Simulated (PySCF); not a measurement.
Structure problem from calculated spectra and properties.

Formula: C5H4ClN.

| Item | Value |
| --- | --- |
| 1H NMR | chemical shifts (computed TMS as zero) by class: 8.91 (1 H), 8.79 (1 H), 7.86 (1 H), 7.39 (1 H) ppm [GIAO PBE0/pcSseg-1] |
| NMR, other nuclei | isotropic shieldings of nuclei other than C and H, by class: -98 (1 N), 737 (1 Cl) ppm [GIAO PBE0/pcSseg-1] |
| Dipole | 2.06 D [PBE0/pcSseg-1] |
| Rotational structure | rotational constants A, B, C: 5.938, 1.613, 1.269 GHz [GFN2-xTB] |
| 13C NMR | chemical shifts (computed TMS as zero) by class: 155.4 (1 C), 153.1 (1 C), 143.4 (1 C), 142.3 (1 C), 129.1 (1 C) ppm [GIAO PBE0/pcSseg-1] |

Electronic properties: PySCF, gas phase, density fitting. Levels stand in brackets. Geometry: GFN2-xTB; no solvent, vibrations or thermal averaging. NMR classes are plain means over equivalent atoms (diastereotopic ones count apart unless rotation or inversion swaps them), as if these changed places fast.

Q: Give a SMILES that accounts for the data.

A: Numbering: `[Cl:1][c:2]1[cH:3][cH:4][cH:5][n:6][cH:7]1`. Its formula, C5H4ClN, gives 4 degrees of unsaturation: 1 ring and 3 π bonds in the structure found (Kekulé form). 5 carbons fall into 5 classes; from least to most shielded: aromatic CH next to a ring nitrogen [C7] (155.4 ppm), aromatic CH next to a ring nitrogen [C5] (153.1 ppm), aromatic C–Cl carbon [C2] (143.4 ppm), aromatic CH carbon [C3] (142.3 ppm), aromatic CH carbon [C4] (129.1 ppm). Hydrogen classes from least to most shielded: 1 H on an aromatic CH next to a ring nitrogen, C7 (8.91 ppm), 1 H on an aromatic CH next to a ring nitrogen, C5 (8.79 ppm), 1 H on an aromatic CH carbon, C3 (7.86 ppm), 1 H on an aromatic CH carbon, C4 (7.39 ppm). The other shieldings belong to: -98 ppm, pyridine-type nitrogen [N6]; 737 ppm, aryl chlorine [Cl1]. The optimised geometry has point group Cs and is an asymmetric top. Structure: `Clc1cccnc1`. Computed isomers that give other values at the same levels: `N#CC#CCCCl` (13C chemical shifts (computed TMS as zero) by class: 111.1 (1 C), 85.4 (1 C), 65.4 (1 C), 47.6 (1 C), 25.5 (1 C) ppm); `N#CC1=C(Cl)CC1` (rotational constant A: 3.011 GHz; this holds for the one conformer computed); `C#C/C(=C\Cl)N=C` (13C chemical shifts (computed TMS as zero) by class: 155.2 (1 C), 152.2 (1 C), 141.5 (1 C), 101.4 (1 C), 75.3 (1 C) ppm). The assignments are read from this structure; whether some other isomer fits the data as well wasn't checked.

Time and hardware: 4 timed runs behind this (inputs of 11 atoms) took 16 to 28 s of wall time each, on one thread of Arm Neoverse N1 or Arm Neoverse V1 (where recorded). Some hosts were shared with other jobs.
